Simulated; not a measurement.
The numbers below are computed, except where a source is named.
Correlation energies from several functionals, in hartree. Species: Fr [Rn] 7s1; Ba2+ [Xe]; Pm38+ [Ar] 3d5. Level of theory: non-relativistic Kohn-Sham, LDA (Slater exchange, Perdew-Wang correlation), spin-polarised, spherical densities, point nucleus (a radial shooting solver on a logarithmic mesh with Libxc functionals). Every spin shell is full or empty, so the densities are truly spherical. Functionals are evaluated on that one density, not self-consistently.

functional,Fr,Ba2+,Pm38+
PW92,-9.0785,-5.2974,-2.7689
VWN5,-9.1144,-5.3199,-2.7787
PBEsol,-6.0037,-3.3617,-1.4039
P86,-6.0360,-3.3747,-1.6043
PW91,-5.7549,-3.2144,-1.3895
AM05,-8.5644,-4.9440,-2.5592
TPSS,-5.3633,-2.9772,-1.2115
revTPSS,-5.4090,-3.0108,-1.2218

Run times: 3 timed runs behind this took 0.19 to 0.45 s of wall time each, on one thread (processor not recorded).
